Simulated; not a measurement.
A set of 12 reactions (ligand exchange), with CCSD(T)/CBS values in kJ/mol:

```json
{"reaction": "`CCO[Si](C)(F)F` + `[OH][AlH2]` → `C[Si](F)(F)[O][AlH2]` + `CCO`", "ΔE": "-22.3"}
{"reaction": "`C[O][AlH][S][SiH3]` + `C[O][Ga]([OH])[Br]` → `C[O][Ga]([Br])[O][SiH3]` + `C[O][AlH][SH]`", "ΔE": "-37.1"}
{"reaction": "`C#C[SiH2]C=O` + CH₃NH₂ → `CN[SiH2]C=O` + `C#C`", "ΔE": "-17.1"}
{"reaction": "`C#CSB[SiH2]C` + `NCF` → `C[SiH2]NCF` + `BSC#C`", "ΔE": "-51.3"}
{"reaction": "`CC(F)[SiH2][CH2][InH2]` + NH₃ → `CC(F)[SiH2]N` + `[CH3][InH2]`", "ΔE": "7.3"}
{"reaction": "`BC(=C)BO` + `OCS` → `OBSCO` + `BC=C`", "ΔE": "-65.2"}
{"reaction": "`B[Se][SiH2]F` + `N=CF` → `BN=CF` + `F[SiH2][SeH]`", "ΔE": "-22.5"}
{"reaction": "`C[O][W]([OH])([F])(=[S])[Cl]` + HCl → `C[O][W]([F])(=[S])([Cl])[Cl]` + H₂O", "ΔE": "-8.4"}
{"reaction": "`[CH3][InH][CH2]F` + `C=C=CO` → `C=C=C[O][InH][CH3]` + `CF`", "ΔE": "-110.7"}
{"reaction": "`[CH3][Ga]([F])[SH]` + `CCO` → `CC[O][Ga]([CH3])[F]` + H₂S", "ΔE": "27.3"}
{"reaction": "`O[SiH2]N[SiH2][SiH3]` + NH₃ → `N[SiH2]N[SiH2]O` + SiH₄", "ΔE": "-65.0"}
{"reaction": "`[SiH3][SeH]` + `NC(O)O` → `NC(O)O[SiH3]` + H₂Se", "ΔE": "-21.7"}
```

Isolated molecules relaxed with PBE0-D4/def2-TZVP; ΔE leaves out vibrations. CCSD(T)/CBS is the MP2 limit (def2-TZVPP, def2-QZVPP) plus CCSD(T) − MP2 in def2-TZVPP, frozen cores. This one scheme is used for every species. Functionals use def2-TZVPP. def2 core potentials past Kr. For Br, Ga, In, Se, W outer-core shells are correlated without core-valence functions, which leaves a few kJ/mol of doubt a bond. Scalar relativity is left out up to krypton. One conformer a species, not always the lowest. Close contacts that the SMILES don't draw, and that count in the energies: In···F 2.49 Å in `CC(F)[SiH2][CH2][InH2]`.

Problem. Give the mean, mean absolute and largest difference (level minus CCSD(T)/CBS, kJ/mol) for: PBE-D4, PBE0-D4, ωB97X-V, B2PLYP, PBE, PBE0, SCS-MP2/def2-TZVPP, CCSD(T)/def2-TZVPP, HF/def2-QZVPP, MP2/def2-QZVPP, SCS-MP2/def2-QZVPP, HF/CBS(def2), MP2/CBS(def2), CCSD/CBS(def2). (Estimate.)

Solution. The calculation gave: 
```tsv
level	mean	mean absolute	largest
PBE-D4	5.5	10.2	19.4
PBE0-D4	4.0	7.7	14.1
ωB97X-V	0.0	4.5	12.2
B2PLYP	-3.5	6.3	-18.5
PBE	4.9	11.4	21.7
PBE0	3.5	9.1	19.9
SCS-MP2/def2-TZVPP	-4.1	4.6	-11.1
CCSD(T)/def2-TZVPP	-0.4	2.9	7.8
HF/def2-QZVPP	-9.1	15.1	-36.4
MP2/def2-QZVPP	-2.7	3.3	-15.9
SCS-MP2/def2-QZVPP	-4.1	4.3	-11.0
HF/CBS(def2)	-9.2	15.1	-36.5
MP2/CBS(def2)	-2.2	4.0	-18.8
CCSD/CBS(def2)	-0.9	2.7	-5.3
```

The largest T1 diagnostic in the set is 0.021, for `C[O][W]([OH])([F])(=[S])[Cl]` (customary mark 0.02).

CCSD(T)/CBS is a level of theory with its own doubt, and the functionals carry their triple-zeta basis error, so these figures describe this set and don't rank the functionals.

Wall times of runs on species here (2 to 16 atoms): PBE-D4/def2-TZVPP single point (46 runs), 0.2 to 16 s each on 2 to 4 threads, plus one NVIDIA H100 GPU for 8 of the runs; PBE0-D4/def2-TZVPP single point (46 runs), 0.2 to 16 s each on 2 to 4 threads, plus one NVIDIA H100 GPU for 8 of the runs; CCSD(T)/def2-QZVPP single point (10 runs), 0.95 s to 5.7 min each on 2 threads; MP2/def2-QZVPP single point (36 runs), 3.8 to 47 s each on 2 to 4 threads, plus one NVIDIA H100 GPU for 9 of the runs; CCSD(T)/def2-TZVPP single point (46 runs), 0.25 s to 9.4 min each on 2 to 4 threads, plus one NVIDIA H100 GPU for 9 of the runs; PBE0-D4/def2-TZVP vibrational analysis (32 runs), 0.8 s to 9.2 min each on 2 to 4 threads, plus one NVIDIA H100 GPU for 5 of the runs. They ran on various AMD EPYC, Arm Neoverse and Intel Xeon processors (where recorded). Some hosts and some GPUs were shared, and the program was a development build.
